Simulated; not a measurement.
Molecule: NH4 (charge 0, doublet). SMILES: N.[H]
Structure (B3LYP-D3(BJ)/def2-TZVP minimum search):
```xyz
5

N      0.1718     0.2172     0.1794
H     -0.2917    -0.4540     0.7796
H     -0.5334     0.6893    -0.3733
H      0.7830    -0.2884    -0.4502
H     -1.1605    -1.4673    -1.2118
```
Charge 0, spin multiplicity 2.

Computed values are from the program. Valence correlation only, unless marked. Open shells are spin-unrestricted. Spin-orbit coupling is left out. Non-relativistic. CBS marks a two-point X^-3 extrapolation of the correlation energy; Hartree-Fock from the larger set.

**Question.** What is the total energy at CCSD(T)/CBS(def2-TZVPPD,def2-QZVPPD)?

**Answer.** -57.0033 Eh.

**Question.** What is the atomisation energy De at CCSD(T)/CBS(def2-TZVPPD,def2-QZVPPD)?

**Answer.** 296.9 kcal/mol.

**Question.** What is the vertical ionisation energy (to the triplet) at CCSD(T)/CBS(def2-TZVPPD,def2-QZVPPD)?

**Answer.** 10.85 eV.

**Question.** What is the T1 diagnostic at CCSD/def2-QZVPPD?

**Answer.** 0.012.

**Question.** What is the dipole moment at CCSD(T)/aug-cc-pVDZ?

**Answer.** 1.16 D.
